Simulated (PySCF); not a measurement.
**Simulated absorption spectrum**

SnEt2(OMe)2, C6H16O2Sn.
SMILES: `C[CH2][Sn]([CH2]C)([O]C)[O]C`

Computed with TDDFT PBE0/def2-SVPD, vertical, gas phase, core orbitals frozen in the response, def2 core potentials past Kr in PySCF 2.14.0, density-fitted response routines. The structure is a single PBE0-D3(BJ)/def2-SVP conformer in the gas phase; no vibrational or solvent corrections. Spin–orbit coupling is left out.

Broadening: Gaussians 0.5 eV wide at half height, area fixed by f = 4.319×10⁻⁹ ∫ε dν̃. The width is an assumption, not a result. The curve ends short of the highest state used, and states not computed would add to its high-energy end.

```
λ (nm)  ε (L mol⁻¹ cm⁻¹)
 193.5              5530
 194.8              5248
 196.1              4892
 197.5              4460
 198.8              4049
 200.1              3666
 201.5              3318
 202.8              3080
 204.1              2935
 205.5              2882
 206.8              2918
 208.2              3024
 209.5              3159
 210.8              3302
 212.2              3435
 213.5              3518
 214.8              3545
 216.2              3502
 217.5              3394
 218.8              3224
 220.2              2984
 221.5              2721
 222.8              2433
 224.2              2111
 225.5              1815
 226.9              1512
 228.2              1252
 229.5              1020
 230.9               802
 232.2               631
 233.5               489
 234.9               365
 236.2               274
 237.5               203
 238.9               145
 240.2               104
 241.5                74
 242.9                50
 244.2                35
 245.6                23
 246.9                16
 248.2                10
 249.6                 7
 250.9                 4
```

(1) Where are the band maxima, and which computed states make them?

(2) Coming from long wavelengths, where does ε first pass 100 L mol⁻¹ cm⁻¹?

(3) On this curve, what absorbance would a 10⁻³ mol/L sample give at 248 nm over a 1 cm path?

Results:

(1) 215 nm (5.77 eV), ε about 3500, made up of S1 (57%) and S2 (41%) (ε in L mol⁻¹ cm⁻¹; maxima over ε = 5, shares over 10%). At its high-energy end, 6.41 eV, the curve is still rising (ε about 5500, from S3, S4, S5 and S7). The states used: S1 5.69 eV (f 0.040); S2 5.85 eV (f 0.029); S3 6.31 eV (f 0.028); S4 6.35 eV (f 0.016); S5 6.44 eV (f 0.020); S6 6.50 eV (f 0.010); S7 6.59 eV (f 0.037); S8 6.75 eV (f 0.011); S9 6.91 eV (f 0.041); S10 7.01 eV (f 0.0011).

(2) At about 240 nm (5.16 eV), 0.53 eV below S1.

(3) 248 nm is 4.999 eV, where ε is about 11 L mol⁻¹ cm⁻¹, so A = ε c l ≈ 0.011 (Beer–Lambert, with the gas-phase spectrum and the assumed width).

The run took 4.1 min of wall time (with the writing of density and orbital grids) on AMD EPYC, one thread, shared host with 64 logical CPUs at a one-minute load of 55, and the process peaked at 1.6 GiB of memory.
